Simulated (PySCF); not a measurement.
PySCF input for B(H)(F)2(HOMe) (CH₅BF₂O), SMILES CO.B(F)F (of its parts, which are bonded in the computed structure), neutral, multiplicity 1, PBE/pcSseg-1. Geometry: B3LYP-D3(BJ)/def2-SVP.

```python
import numpy as np
from pyscf import gto, scf, dft
from pyscf.prop.nmr import rks as nmr

mol = gto.M(
    atom='''
    B     0.65369118   -0.51425929    0.48052820
    H     1.80616874   -0.83833829    0.27737841
    F     0.44001698    0.46475005    1.40603507
    F    -0.30472521   -1.47238320    0.45286113
    C    -0.98656620    0.93431487   -1.11830821
    O     0.31953545    0.33669739   -1.01716232
    H    -1.12103243    1.70882922   -0.34940697
    H    -1.70009207    0.12069952   -0.94659181
    H    -1.12225544    1.34807131   -2.12729146
    H     1.01424301    1.00126457   -1.13964705
    ''',
    basis='pcSseg-1',
    charge=0,
    spin=0,
    max_memory=1600,
    verbose=3,
)
mf = dft.RKS(mol, xc='pbe')
mf.grids.level = 3
mf.conv_tol = 1e-10
mf.max_cycle = 100
mf.kernel()
n = nmr.NMR(mf)
n.verbose = 2
n.max_cycle_cphf = 60
sigma = n.kernel()
print('atom   isotropic/ppm   span/ppm')
for i, s in enumerate(sigma):
    w = np.linalg.eigvalsh((s + s.T) / 2)
    print(f'{mol.atom_symbol(i):2s}{i + 1:3d} {w.mean():14.3f} {w[2] - w[0]:11.3f}')
```

Output:

```
converged SCF energy = -340.588062006844
atom   isotropic/ppm   span/ppm
B   1         89.518       9.663
H   2         27.548       6.632
F   3        304.574     126.626
F   4        311.481     118.618
C   5        129.756      80.440
O   6        263.414     114.705
H   7         27.398       9.851
H   8         27.170       8.945
H   9         27.748       9.798
H  10         29.753      19.383
```

The run converged.
